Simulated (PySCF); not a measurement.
## Structure from NMR data

An unknown has the formula C5H4FN. Its calculated NMR data are:

1H NMR (600 MHz, computed): δ 8.90 (m, 1H), 8.79 (d, 1H), 7.64 (m, 1H), 7.45 (m, 1H).

13C{1H} NMR (computed): δ 169.3 (C), 151.1 (CH), 144.5 (CH), 129.3 (CH), 128.7 (CH).

Theoretical values (PySCF 2.14.0 with density-fitted response routines): σ from GIAO-PBE0/pcSseg-1, geometry: GFN2-xTB. Non-relativistic, single conformer, gas phase.

Referencing at the same level of theory: 1H (σ = 31.72 ppm) and 13C (σ = 186.93 ppm) vs TMS.

Propose a structure and justify it.

Answers


- Rings plus π bonds: 4 (1 ring in the answer).
- 5 carbon signals for 5 carbons: no two carbons are equivalent.
- Carbon types of the structure: 1 × C, 4 × CH, which accounts for all hydrogens.
- δC 169.3: aromatic carbon bearing fluorine; σ withdrawal by the attached heteroatom moves it downfield of the ring CH carbons.
- δC 151.1, 144.5: aromatic CH next to a ring nitrogen; the adjacent pyridine-type nitrogen withdraws density from it.
- δC 129.3, 128.7: aromatic CH; the aromatic region.
- δH 8.90, 8.79: hydrogen on an aromatic CH next to a ring nitrogen; ring current plus the neighbouring ring nitrogen.
- δH 7.64, 7.45: hydrogen on an aromatic CH; aromatic region.

These data were computed for 3-Fluoropyridine (SMILES Fc1cccnc1).

The shifts were computed for this structure.

Splittings by 19F in the carbon and heteronuclear signals aren't shown, as no couplings were computed. Shifts are as computed. Against solution values, carbons near 30 ppm lie about +3 ppm off and those near 130 ppm about +5 ppm. Of 246 compounds with measured shifts, 49 miss one by over three times the rms of a fit or turn the order of signals round; such compounds aren't used in these exercises. No couplings were computed; multiplicities are counted from neighbouring protons, with m where these are inequivalent, close in shift, in a saturated or five-membered ring or joined by F or P, and br s for small geminal =CH2 splittings.

Cost: the PBE0/pcSseg-1 NMR shielding run behind this (11 atoms in its input) took 16 s on one thread (processor not recorded).
